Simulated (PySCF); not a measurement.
4-fluoro-2,3-dihydrofuran (C₄H₅FO), SMILES C1=C(CCO1)F. Atoms are numbered in the order given.

```xyz
11

F      0.0126    -2.1157     0.0000
C     -0.0369    -0.7748     0.0000
C     -1.1403    -0.0006     0.0000
O     -0.8704     1.3410     0.0000
C      0.5785     1.4876     0.0000
C      1.2073     0.0696     0.0000
H     -2.1998    -0.2842     0.0000
H      0.8575     2.0766     0.8978
H      0.8575     2.0766    -0.8978
H      1.8416    -0.1230     0.8931
H      1.8416    -0.1230    -0.8931
```
Charge 0, spin multiplicity 1.

Geometry: PBE-D3(BJ)/def2-SVP. The geometry has at least one imaginary mode, so it is a saddle point at that level. Other conformers were not sampled.

Method: PySCF with PBE/def2-TZVP.

Atomic charges (e):

```json
[
 {"atom": "F1", "meta-Löwdin": "-0.24", "IAO": "-0.25", "Löwdin": "___"},
 {"atom": "C2", "meta-Löwdin": "0.19", "IAO": "0.20", "Löwdin": "-0.34"},
 {"atom": "C3", "meta-Löwdin": "0.00", "IAO": "-0.02", "Löwdin": "-0.27"},
 {"atom": "O4", "meta-Löwdin": "-0.32", "IAO": "-0.33", "Löwdin": "___"},
 {"atom": "C5", "meta-Löwdin": "-0.01", "IAO": "-0.07", "Löwdin": "-0.25"},
 {"atom": "C6", "meta-Löwdin": "-0.24", "IAO": "-0.30", "Löwdin": "___"},
 {"atom": "H7", "meta-Löwdin": "0.14", "IAO": "0.17", "Löwdin": "___"},
 {"atom": "H8", "meta-Löwdin": "0.12", "IAO": "0.15", "Löwdin": "0.13"},
 {"atom": "H9", "meta-Löwdin": "0.12", "IAO": "0.15", "Löwdin": "0.13"},
 {"atom": "H10", "meta-Löwdin": "0.12", "IAO": "0.15", "Löwdin": "0.14"},
 {"atom": "H11", "meta-Löwdin": "0.12", "IAO": "0.15", "Löwdin": "0.14"}
]
```

Question: Fill in the missing entries. (The exact figures need the calculation; the answer reports its results.)

Answer: 
- F1, Löwdin: 0.20
- O4, Löwdin: 0.22
- C6, Löwdin: -0.23
- H7, Löwdin: 0.14

Question: Give the Mayer and Wiberg (Löwdin basis) orders of the bonds. (The exact figures need the calculation; the answer reports its results.)

Answer: 
| bond | Mayer | Wiberg |
|---|---|---|
| F1–C2 | 1.10 | 1.75 |
| C2–C3 | 1.74 | 1.90 |
| C3–O4 | 1.08 | 1.59 |
| O4–C5 | 0.97 | 1.35 |
| C2–C6 | 1.05 | 1.19 |
| C5–C6 | 1.05 | 1.18 |
| C3–H7 | 0.95 | 0.87 |
| C5–H8 | 0.95 | 0.89 |
| C5–H9 | 0.95 | 0.89 |
| C6–H10 | 0.92 | 0.84 |
| C6–H11 | 0.92 | 0.84 |
